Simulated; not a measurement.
Species: No III. Configuration: [Rn] 5f12 7p2 (not the ground configuration). All-electron calculation, non-relativistic Kohn-Sham, PBE, spin-unpolarised, spherical densities, point nucleus; relativity is left out, which matters for an element this heavy. Program: a radial shooting solver on a logarithmic mesh with Libxc functionals.

Radial electron density D(r) = 4 pi r^2 rho(r):

| r (bohr) | D(r) (e/bohr) |
|---|---|
| 0.0005792 | 2.880 |
| 0.0006798 | 3.885 |
| 0.0007977 | 5.223 |
| 0.0009361 | 6.993 |
| 0.001099 | 9.316 |
| 0.001289 | 12.34 |
| 0.001513 | 16.24 |
| 0.001775 | 21.20 |
| 0.002083 | 27.41 |
| 0.002445 | 35.07 |
| 0.002869 | 44.31 |
| 0.003367 | 55.16 |
| 0.003951 | 67.48 |
| 0.004637 | 80.92 |
| 0.005441 | 94.80 |
| 0.006436 | 108.8 |
| 0.007553 | 120.2 |
| 0.008864 | 128.5 |
| 0.0104 | 132.7 |
| 0.01221 | 132.5 |
| 0.01432 | 129.2 |
| 0.01681 | 125.3 |
| 0.01973 | 124.6 |
| 0.02315 | 130.6 |
| 0.02717 | 144.7 |
| 0.03188 | 164.4 |
| 0.03741 | 183.2 |
| 0.0439 | 193.1 |
| 0.05152 | 190.0 |
| 0.06046 | 178.1 |
| 0.07095 | 168.9 |
| 0.08326 | 172.1 |
| 0.09771 | 185.4 |
| 0.1147 | 192.8 |
| 0.1346 | 180.1 |
| 0.1579 | 153.2 |
| 0.1853 | 135.4 |
| 0.2175 | 139.6 |
| 0.2552 | 149.0 |
| 0.2995 | 136.4 |
| 0.3514 | 99.68 |
| 0.4124 | 64.95 |
| 0.4839 | 52.79 |
| 0.5679 | 55.94 |
| 0.6665 | 55.27 |
| 0.7821 | 44.51 |
| 0.9178 | 30.91 |
| 1.086 | 20.81 |
| 1.274 | 15.16 |
| 1.495 | 10.79 |
| 1.755 | 6.681 |
| 2.059 | 3.431 |
| 2.416 | 1.601 |
| 2.836 | 0.9475 |
| 3.327 | 0.8301 |
| 3.905 | 0.7302 |
| 4.582 | 0.4967 |
| 5.377 | 0.2449 |
| 6.311 | 0.08647 |
| 7.405 | 0.02092 |
| 8.69 | 0.003263 |
| 10.2 | 0.0003103 |

D(r) has 5 maxima, at r = 0.0112, 0.0457, 0.114, 0.257, 0.610 bohr, and minima at 0.0187, 0.0738, 0.193, 0.492 bohr, inside which lie 1.89, 11.34, 31.30, 62.10 electrons.

The run behind this needed 0.15 s (wall time) on one thread of Arm Neoverse V2. The host was shared with other jobs.
